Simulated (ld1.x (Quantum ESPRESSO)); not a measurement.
**americium (Am): PAW pseudisation with PBE, scalar-relativistic reference atom.**

Am, PAW, made with ld1.x (Quantum ESPRESSO) 7.5 (PBE, scalar-relativistic). Core [Rn] 5f6, reference 6d1 7s1 7p0 (charge +1). Waves: 7s (bound): rcut 2.40, rcutus 3.00 bohr; 7s channel at 0.1 Ry: rcut 2.40, rcutus 3.00 bohr; 7p (bound, empty): rcut 3.70, rcutus 4.70 bohr; 7p channel at 0.7 Ry: rcut 3.70, rcutus 4.70 bohr; 6d (bound): rcut 2.50, rcutus 3.15 bohr; 6d channel at 1.8 Ry: rcut 2.50, rcutus 3.15 bohr. Local part: all-electron potential smoothed inside 2.80 bohr (lloc = -1). Core correction: Bessel-smoothed model core, default radius (core density twice the valence density). Augmentation charge: PSQ, inside the norm-conserving radii.

All-electron outer shells of the reference configuration (PBE, scalar-relativistic, ld1.x):

```tsv
shell	level (eV)	outermost node (bohr)	outermost maximum (bohr)
5f	-12.33	0.41	0.95
7s	-9.74	1.63	3.15
6d	-7.87	1.00	2.22
7p	-5.45	2.06	4.30
```

(1) Is a potential produced?

## Answers

(1) No. ld1.x (Quantum ESPRESSO) 7.5 stopped with "new_paw_hamiltonian: negative rho": the spherical valence density built from the smooth waves and the augmentation charge turned negative at some radius.

Time and hardware: the calculation behind this lasted 0.2 s of wall time on one thread (processor not recorded).
